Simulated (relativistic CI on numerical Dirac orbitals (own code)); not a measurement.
**Magnetism of Fm4+, 5f10, in a crystal field**

Calculated by Dirac-Coulomb-Breit CI, orbitals from a KLI potential per configuration, model QED, one configuration in a parametric crystal field, unscaled Slater integrals (own radial code). With so little scaling, terms lie 10 to 35 % too far apart, which can change the order of excited levels.

Field parameters in Wybourne normalisation. The field is a parameter set, without covalency.

S is read from ⟨S²⟩ = S(S + 1).

Powder χT (cm³ K mol⁻¹) by Van Vleck's formula, with temperature-independent terms:

```tsv
Field	2 K	5 K	10 K	20 K	50 K	100 K	200 K	300 K
C2v, B20 = -1070, B22 = 1390, B40 = -490, B42 = 1200, B44 = 2760, B60 = 890, B62 = 70, B64 = 70, B66 = -2360 cm⁻¹	1.33	3.31	6.04	8.6	10.4	11.3	12.1	12.6
C2v, B20 = 1320, B22 = -1060, B40 = -3200, B42 = -200, B44 = -740, B60 = 690, B62 = 630, B64 = 1640, B66 = 60 cm⁻¹	8.52	8.81	9.27	10.1	11.3	11.9	12.5	12.9
D3d, B20 = 7940, B40 = -680, B43 = 4310, B60 = -840, B63 = -2390, B66 = 560 cm⁻¹	10.4	10.5	10.7	11	11.6	12.1	12.6	12.9
D3h, B20 = 230, B40 = -2720, B60 = 460, B66 = 1520 cm⁻¹	5.23	8.43	10	10.8	11.4	12	12.6	13
D3h, B20 = 2770, B40 = -590, B60 = 340, B66 = 90 cm⁻¹	12	12	12.1	12.3	12.7	13.1	13.3	13.4
D3h, B20 = -770, B40 = -1700, B60 = -540, B66 = 2570 cm⁻¹	1.66	4.1	7.18	9.52	10.8	11.5	12.2	12.6
```

Problem. For D3h, B20 = 2770, B40 = -590, B60 = 340, B66 = 90 cm⁻¹: what effective moment follows at 300 K?

Solution. μ_eff = √(8χT) = 10.34 μB. The LS value g√(J(J + 1)) of the free ion's 5I_8 level is 10.61 μB. The level holds only 78 % of that term, so intermediate coupling accounts for much of any difference.
